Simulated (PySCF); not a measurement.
Calculation: B3LYP-D3(BJ)/def2-TZVP (PySCF). All species are isolated molecules in the gas phase. B3LYP has the VWN-RPA correlation part, as in Gaussian. 

Reference species (SMILES): `B[N+][SiH3]` (charge +1, multiplicity 3).

```yaml
highest_occupied_spin_orbital: -14.42 eV
```

After one change: the highest occupied spin orbital falls by 1.45 eV.

What was changed between the two runs? The new species is one of these.
(A) `[NH+][SiH3]`
(B) `C#C[N+][SiH3]`
(C) `[SiH3][N+][SiH3]`
(D) `[SiH3][N+]S`

A, `[NH+][SiH3]`
